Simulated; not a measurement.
Calculation: B3LYP/cc-pVTZ // B3LYP-D3(BJ)/def2-TZVP.

Input:
```yaml
crystal:
  periodic: [false, false, false]
  atoms:
    - { symbol: C, position_ang: [-0.41901, -0.036158, -0.016728] }
    - { symbol: N, position_ang: [0.931954, -0.117134, -0.169659] }
    - { symbol: H, position_ang: [-0.758756, 0.995762, -0.239907] }
    - { symbol: H, position_ang: [-0.924062, -0.73053, -0.71237] }
    - { symbol: H, position_ang: [-0.694374, -0.31431, 1.021034] }
    - { symbol: H, position_ang: [1.864247, 0.20237, 0.117631] }
basis:
  gaussian: { orbitals: cc-pVTZ }
hamiltonian:
  xc: b3lyp
total_charge: 1
magnetization:
  spin_polarized: true
  initial_magnetization: 2
```

Output:

```
WARN dft: RAYON_NUM_THREADS=2 ignored (pool sized by the plan → 2); use --threads N
Functional definition: B3LYP
579 factors; their error is unknown
mean field evaluation 1: about -2573.5162 eV, gradient 4.3e1 eV
mean field evaluation 2: about -2572.4817 eV, gradient 4.5e1 eV
mean field evaluation 4: about -2581.6019 eV, gradient 3.7e0 eV
mean field evaluation 8: about -2581.6534 eV, gradient 2.4e-2 eV
mean field -2581.65337466 eV, -94.8740116112 hartree, gradient 2.4e-5 eV, S^2 2.009449; 0 other end points of the search recorded, 0 dependent functions left out
reference -2581.65354690 eV, -94.8740179410 hartree; 9, 7 occupied and 107, 109 virtual orbitals, 579 factors
Total energy: -2581.65354690 eV, -94.8740179410 hartree
```
